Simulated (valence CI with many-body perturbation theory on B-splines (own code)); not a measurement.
Energy levels of Th26+

Calculated by configuration interaction combined with many-body perturbation theory (CI+MBPT): four valence electrons over a frozen Dirac-Fock core [Kr] 4d10 4f14, radial functions for each j: 9 s, 9 p, 8 d, 6 f, 3 g, 1 h, with the one-electron correlation potential Σ1, the two-electron term Σ2, the three-electron term Σ3, Breit, model QED; selected CI, second order for the rest, scaled by the run's own slope (own B-spline code, finite nucleus).

No measured spectrum was set against this ion. As an estimate, large intervals hold to a few tenths of a per cent, small ones and those within an open d or f shell to about a per cent. The list stops below the first excitations out of the core.

Levels 1 to 7 of 7, with energies above the lowest level, (5s^2 5p1/2^2) J=0. "Leading %" is the weight of the configuration and term that name the level; weights of strongly mixed levels are sums over their largest components and can fall short, so below about 35 % the name and the second component can differ from the true leading terms, or belong to a minority configuration. In the jj column 3d3/2^4 stands for four electrons in 3d with j = 3/2.

```json
{"No.": "1", "Configuration": "5s2 5p2", "Term": "3P", "J": "0", "E (eV)": "0.00", "Leading %": "70", "Leading jj": "5s^2 5p1/2^2 (99 %)", "Second component": "30 % 5s2 5p2 1S"}
{"No.": "2", "Configuration": "5s2 5p2", "Term": "3P", "J": "1", "E (eV)": "56.43", "Leading %": "99", "Leading jj": "5s^2 5p1/2 5p3/2 (99 %)", "Second component": ""}
{"No.": "3", "Configuration": "5s2 5p2", "Term": "1D", "J": "2", "E (eV)": "58.92", "Leading %": "63", "Leading jj": "5s^2 5p1/2 5p3/2 (99 %)", "Second component": "36 % 5s2 5p2 3P"}
{"No.": "4", "Configuration": "5s2 5p2", "Term": "3P", "J": "2", "E (eV)": "117.31", "Leading %": "63", "Leading jj": "5s^2 5p3/2^2 (99 %)", "Second component": "36 % 5s2 5p2 1D"}
{"No.": "5", "Configuration": "5s 5p3", "Term": "3P°", "J": "2", "E (eV)": "118.13", "Leading %": "45", "Leading jj": "5s 5p1/2^2 5p3/2 (97 %)", "Second component": "31 % 5s 5p3 5S°"}
{"No.": "6", "Configuration": "5s2 5p2", "Term": "1S", "J": "0", "E (eV)": "122.71", "Leading %": "69", "Leading jj": "5s^2 5p3/2^2 (99 %)", "Second component": "30 % 5s2 5p2 3P"}
{"No.": "7", "Configuration": "5s 5p3", "Term": "3D°", "J": "1", "E (eV)": "126.29", "Leading %": "36", "Leading jj": "5s 5p1/2^2 5p3/2 (95 %)", "Second component": "26 % 5s 5p3 1P°"}
```

The ionisation energy to 5s2 5p 2P°_1/2 of the next ion comes out as 816.48 eV (NIST: 830 ± 40 eV (theoretical)). All 7 levels together are meant to be complete up to 135.49 eV.

Time and hardware: the run behind this took 96 s of wall time on one thread of Arm Neoverse V1. The host was shared with other jobs, which can slow a run.
